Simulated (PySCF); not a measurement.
Calculation: PBE-D3(BJ)/def2-TZVP // PBE0-D3(BJ)/def2-SVP (PySCF). All species are isolated molecules in the gas phase. One relaxed conformer stands for a flexible species; it need not be the lowest. Excitations are Tamm–Dancoff values on a coarser integration grid. The basis has no diffuse functions, so Rydberg states are missing or too high.

Reference species: [Al(CH3)3(pyridine)] (neutral, multiplicity 1).

```json
{
  "S1–T1 gap (TDA)": "0.15 eV",
  "LUMO": "-2.89 eV",
  "HOMO": "-5.32 eV"
}
```

Changed species: [Al(CH3)3(O(CH3)2)] (adduct with O(CH3)2; the reference has adduct with pyridine).

**Question.** Give the shifts of the S1–T1 gap (TDA), LUMO and HOMO.

**Answer.** the S1–T1 gap (TDA) drops by 0.06 eV, to 0.09 eV; the LUMO goes up by 2.66 eV, to -0.23 eV; the HOMO drops by 0.19 eV, to -5.51 eV.
